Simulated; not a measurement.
Values are calculated unless marked as measured or tabulated.
All-electron atom: Cm3+ in [Xe] 4f14 5d10 5f8 6s1 6p6 (not the ground configuration).

Code: a radial shooting solver on a logarithmic mesh with Libxc functionals. Model: scalar-relativistic Kohn-Sham, PBEsol, spin-polarised, spherical densities, finite nucleus; open shells are filled with parallel spins first (spin-orbit coupling, left out, can overturn this in heavy ions); Fermi nuclear charge, rms radius 5.8153 fm.

Energy parts (eV):
total: -848692.70
kinetic: 1015396.23
electron-nucleus: -2162035.65
Hartree: 311608.64
exchange-correlation: -13661.92

Orbitals (lengths in bohr, moments of r in powers of bohr; r(max) is where P^2 peaks; r(90%) holds 90 % of the orbital's charge):
\begin{tabular}{lrrrrrr}
orbital & occ. & eigenvalue (eV) & <1/r> & r(90%) & r(max) & <r^2> \\ \hline
1s up & 1 & -128685.4 & 132.5 & 0.0238 & 0.007513 & 0.0002318 \\
1s down & 1 & -128685.3 & 132.5 & 0.0238 & 0.007513 & 0.0002318 \\
2s up & 1 & -24485.38 & 31.28 & 0.0841 & 0.04520 & 0.003443 \\
2s down & 1 & -24485.30 & 31.28 & 0.0841 & 0.04520 & 0.003443 \\
2p up & 3 & -20046.10 & 25.51 & 0.0830 & 0.03909 & 0.003149 \\
2p down & 3 & -20046.03 & 25.51 & 0.0830 & 0.03909 & 0.003149 \\
3s up & 1 & -6286.767 & 11.49 & 0.204 & 0.1283 & 0.02206 \\
3s down & 1 & -6286.020 & 11.49 & 0.204 & 0.1283 & 0.02206 \\
3p up & 3 & -5066.447 & 9.877 & 0.215 & 0.1321 & 0.02405 \\
3p down & 3 & -5065.666 & 9.878 & 0.215 & 0.1321 & 0.02405 \\
3d up & 5 & -4072.691 & 9.117 & 0.203 & 0.1082 & 0.02010 \\
3d down & 5 & -4072.063 & 9.118 & 0.203 & 0.1082 & 0.02010 \\
4s up & 1 & -1660.684 & 5.029 & 0.427 & 0.2850 & 0.1009 \\
4s down & 1 & -1660.138 & 5.028 & 0.427 & 0.2850 & 0.1009 \\
4p up & 3 & -1262.520 & 4.375 & 0.467 & 0.3066 & 0.1190 \\
4p down & 3 & -1262.029 & 4.375 & 0.467 & 0.3066 & 0.1190 \\
4d up & 5 & -884.7520 & 3.951 & 0.495 & 0.3092 & 0.1292 \\
4d down & 5 & -884.2093 & 3.951 & 0.495 & 0.3093 & 0.1291 \\
4f up & 7 & -493.1071 & 3.612 & 0.505 & 0.2662 & 0.1251 \\
4f down & 7 & -492.3271 & 3.613 & 0.504 & 0.2663 & 0.1249 \\
5s up & 1 & -396.9748 & 2.299 & 0.866 & 0.5856 & 0.4216 \\
5s down & 1 & -394.5969 & 2.306 & 0.863 & 0.5849 & 0.4196 \\
5p up & 3 & -271.4156 & 1.969 & 0.986 & 0.6530 & 0.5403 \\
5p down & 3 & -268.3648 & 1.977 & 0.982 & 0.6517 & 0.5367 \\
5d up & 5 & -145.5316 & 1.644 & 1.17 & 0.7331 & 0.7404 \\
5d down & 5 & -141.7714 & 1.653 & 1.17 & 0.7304 & 0.7345 \\
5f up & 7 & -31.9076 & 1.100 & 1.90 & 0.9241 & 1.732 \\
5f down & 1 & -27.8679 & 1.084 & 1.99 & 0.9189 & 1.855 \\
6s up & 1 & -81.4937 & 0.9882 & 1.90 & 1.233 & 1.998 \\
6s down & 0 & -77.3241 & 0.9766 & 1.92 & 1.237 & 2.043 \\
6p up & 3 & -50.9824 & 0.7875 & 2.35 & 1.475 & 3.011 \\
6p down & 3 & -47.8293 & 0.7675 & 2.41 & 1.494 & 3.149 \\
6d up & 0 & -23.7930 & 0.5359 & 3.47 & 2.015 & 6.285 \\
6d down & 0 & -22.2853 & 0.5107 & 3.62 & 2.083 & 6.817 \\
7s up & 0 & -23.4750 & 0.4157 & 4.30 & 2.817 & 10.34 \\
7s down & 0 & -22.6491 & 0.4065 & 4.40 & 2.882 & 10.79 \\
\end{tabular}

The highest occupied level is 5f down at -27.868 eV. The configuration is held as typed, so some empty levels lie below it. The density falls to 0.001 e/bohr^3 at r = 3.46 bohr.

Time and hardware: the run behind this needed 0.37 s of wall time on one thread (processor not recorded).
